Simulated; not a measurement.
A set of 12 reactions (isomerisation), with CCSD(T)/CBS values in kJ/mol:

| reaction | ΔE |
| --- | --- |
| `BC=NB` → `NB1BC1` | -15.1 |
| `[CH3][AlH][O][SiH2]O` → `[OH][AlH][CH2]O[SiH3]` | 253.2 |
| `CC(=N)C#N` → `NC1=C=CN1` | 348.2 |
| `CO[SiH2][AlH][CH3]` → `CO[CH2][AlH][SiH3]` | 177.6 |
| `FC1N=CN1` → `NC1(F)C=N1` | 35.1 |
| `C[B]1O[CH2][GeH2]1` → `BC(=C)[O][GeH3]` | 146.3 |
| `[CH2]1C[SiH2][AlH]1` → `C=C[SiH2][AlH2]` | 31.5 |
| `CB(S)CF` → `CBSCF` | 40.6 |
| `CB(S)CF` → `CBC(F)S` | 124.6 |
| `[CH3][Al]1[CH2][SiH2]1` → `[CH2]1[AlH][CH2][SiH2]1` | -101.3 |
| `O/C=N/BF` → `C=NB(O)F` | -119.0 |
| `[F][GeH2][O][SiH3]` → `[OH][GeH]([F])[SiH3]` | 85.2 |

Isolated molecules relaxed with PBE0-D4/def2-TZVP; ΔE leaves out vibrations. CCSD(T)/CBS is the MP2 limit (def2-TZVPP, def2-QZVPP) plus CCSD(T) − MP2 in def2-TZVPP, frozen cores. Functionals use def2-TZVPP. B3LYP here is the variant with VWN-RPA as its local correlation; programs differ in this. For Ge outer-core shells are correlated without core-valence functions, which leaves a few kJ/mol of doubt a bond. Scalar relativity is left out up to krypton. One conformer a species, not always the lowest. Close contacts that the SMILES don't draw, and that count in the energies: S···B 2.17 Å in `CBC(F)S`.

Q: Give the mean, mean absolute and largest difference (level minus CCSD(T)/CBS, kJ/mol) for: r2SCAN-D4, PBE0-D4, B3LYP-D4, ωB97X-V, ωB97M-V, B2PLYP, PBE, B3LYP, HF/def2-TZVPP, CCSD/def2-TZVPP, CCSD(T)/def2-TZVPP, HF/def2-QZVPP, SCS-MP2/def2-QZVPP, CCSD/CBS(def2). (Estimate.)

A: Computed: 
```tsv
level	mean	mean absolute	largest
r2SCAN-D4	-1.4	6.7	-21.8
PBE0-D4	-2.9	12.0	-32.9
B3LYP-D4	0.0	6.9	21.9
ωB97X-V	-1.1	5.0	-16.3
ωB97M-V	-1.7	4.8	-16.4
B2PLYP	2.2	5.3	14.2
PBE	-3.9	15.0	-30.9
B3LYP	1.2	7.5	22.0
HF/def2-TZVPP	5.5	20.9	47.9
CCSD/def2-TZVPP	2.7	4.8	16.1
CCSD(T)/def2-TZVPP	1.2	3.3	11.4
HF/def2-QZVPP	5.4	21.6	47.9
SCS-MP2/def2-QZVPP	2.5	6.3	18.9
CCSD/CBS(def2)	1.4	2.8	5.3
```

The largest T1 diagnostic in the set is 0.017, for `BC=NB` (customary mark 0.02).

CCSD(T)/CBS is a level of theory with its own doubt, and the functionals carry their triple-zeta basis error, so these figures describe this set and don't rank the functionals.

Wall times of runs on species here (8 to 14 atoms): PBE0-D4/def2-TZVPP single point (23 runs), 1 to 4.9 s each; r2SCAN-D4/def2-TZVPP single point (23 runs), 1.6 to 10 s each; B97M-V/def2-TZVPP single point (15 runs), 2.7 to 18 s each; wB97M-V/def2-TZVPP single point (23 runs), 3.3 to 21 s each; PBE0-D4/def2-TZVP relaxation (23 runs), 13 s to 2.5 min each; CCSD(T)/def2-TZVPP single point (23 runs), 26 s to 18 min each. They ran on 2 to 4 threads of various AMD EPYC, Arm Neoverse and Intel Xeon processors (where recorded). Some hosts were shared with other jobs. The program was a development build.
